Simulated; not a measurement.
Level of theory: PBE-D3(BJ)/def2-TZVP // r2SCAN-D4/def2-SVP run with an electronic-structure code. Isolated molecules, 0 K electronic values unless said otherwise.  In the def2 sets, heavy atoms carry core potentials.

Reference species: Rh2(HCO2)4 (neutral, multiplicity 1).

HOMO: -5.05 eV
HOMO–LUMO gap: 1.01 eV
vertical ionisation energy (Delta-SCF): 7.69 eV

After one change: the HOMO rises to -4.44 eV; the HOMO–LUMO gap goes up by 1.63 eV; the vertical ionisation energy (Delta-SCF) decreases by 0.90 eV.

### Question
What was changed between the two runs? The new species is one of these.
A. Zn2(HCO2)4
B. Mo2(HCO2)4
C. W2(HCO2)4

### Answer
C, W2(HCO2)4
